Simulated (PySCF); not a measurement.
Series GeXY, Y = chloro, computed as singlets and as triplets. Isolated molecules, 0 K electronic values unless said otherwise. One relaxed conformer stands for each flexible species; it need not be the lowest. Strings in code marks are SMILES.

The HOMO–LUMO gap from two functionals at the same geometries (B3LYP-D3(BJ)/def2-TZVP), both in PySCF: PBE-D3(BJ)/def2-TZVP and B3LYP-D3(BJ)/def2-TZVP. B3LYP has the VWN-RPA correlation part, as in Gaussian. 

```
species                                                                                PBE-D3(BJ)/def2-TZVP (eV)  B3LYP-D3(BJ)/def2-TZVP (eV)
-------------------------------------------------------------------------------------  -------------------------  ---------------------------
X = chloro, multiplicity 1 (`[Cl][Ge][Cl]` (lower singlet))                                                 3.19                         4.62
X = hydroxy, multiplicity 1 (`[Cl][Ge][OH]` (lower singlet; H–O–Ge–Cl torsion 180°))                        3.49                         5.00
X = amino, multiplicity 1 (`[NH2][Ge][Cl]` (lower singlet))                                                 3.85                         5.32
X = silyl, multiplicity 1 (`[Ge]([SiH3])[Cl]` (lower singlet))                                              1.56                         2.92
X = cyano, multiplicity 1 (`N#[C][Ge][Cl]` (lower singlet))                                                 2.67                         4.22
X = mercapto, multiplicity 1 (`[SH][Ge][Cl]` (lower singlet; H–S–Ge–Cl torsion 180°))                       3.03                         4.41
X = vinyl, multiplicity 1 (`C=[CH][Ge][Cl]` (lower singlet; C–C–Ge–Cl torsion 1°))                          2.20                         3.69
X = formyl, multiplicity 1 (`O=[CH][Ge][Cl]` (lower singlet; O–C–Ge–Cl torsion 101°))                       2.36                         3.93
X = isocyano, multiplicity 1 (`[C-]#[N+][Ge][Cl]` (lower singlet))                                          2.73                         4.47
X = H, multiplicity 1 (`[Cl][GeH]` (lower singlet))                                                         2.20                         3.70
```

Over these rows, drawn at random from the members with no instability flagged (it was tested for open shells, ions and some series alone), PBE minus B3LYP-D3(BJ): mean -1.50 eV, from -1.74 eV to -1.36 eV.
